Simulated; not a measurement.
Values are calculated unless marked as measured or tabulated.
The fermium ion Fm9+, 91 electrons, occupied as [Rn] 5f5. Level of theory: scalar-relativistic Kohn-Sham, SCAN, spin-polarised, spherical densities, finite nucleus; open shells are filled with parallel spins first (spin-orbit coupling, left out, can overturn this in heavy ions); meta-GGA in the generalised Kohn-Sham scheme; Fermi nuclear charge, rms radius 5.89 fm (estimated from 0.836 A^(1/3) + 0.57 fm) (a radial shooting solver on a logarithmic mesh with Libxc functionals).

Radial electron density D(r) = 4 pi r^2 rho(r):

| r (bohr) | D(r) (e/bohr) | spin D(r) |
|---|---|---|
| 0.0007777 | 25.64 | -0.0000887 |
| 0.001037 | 36.22 | -0.000124 |
| 0.001395 | 50.62 | -0.000171 |
| 0.00186 | 68.35 | -0.000229 |
| 0.002501 | 89.92 | -0.000299 |
| 0.003336 | 112.4 | -0.000378 |
| 0.004485 | 133.3 | -0.000477 |
| 0.005981 | 146.5 | -0.000627 |
| 0.008042 | 148.0 | -0.000937 |
| 0.01073 | 138.6 | -0.00159 |
| 0.01442 | 129.3 | -0.00288 |
| 0.01923 | 138.0 | -0.00471 |
| 0.02586 | 171.1 | -0.00613 |
| 0.03449 | 200.2 | -0.00452 |
| 0.04637 | 189.5 | 0.00545 |
| 0.06185 | 161.3 | 0.0431 |
| 0.08315 | 176.9 | 0.197 |
| 0.1109 | 196.4 | 0.655 |
| 0.1491 | 148.2 | 1.51 |
| 0.1989 | 128.8 | 2.09 |
| 0.2674 | 146.6 | 1.26 |
| 0.3566 | 94.44 | -0.0230 |
| 0.4794 | 54.02 | 1.66 |
| 0.6395 | 47.89 | 5.83 |
| 0.8597 | 29.06 | 6.68 |
| 1.147 | 16.67 | 3.69 |
| 1.542 | 7.339 | 0.901 |
| 2.056 | 1.372 | 0.0824 |
| 2.765 | 0.06683 | 0.00119 |
| 3.687 | 0.0006995 | -0.0000109 |

D(r) has 4 maxima, at r = 0.00719, 0.0374, 0.106, 0.255 bohr, and minima at 0.0150, 0.0659, 0.184 bohr, inside which lie 1.81, 10.71, 30.15 electrons.

Cost: the calculation behind this needed 0.39 s on one thread (processor not recorded).
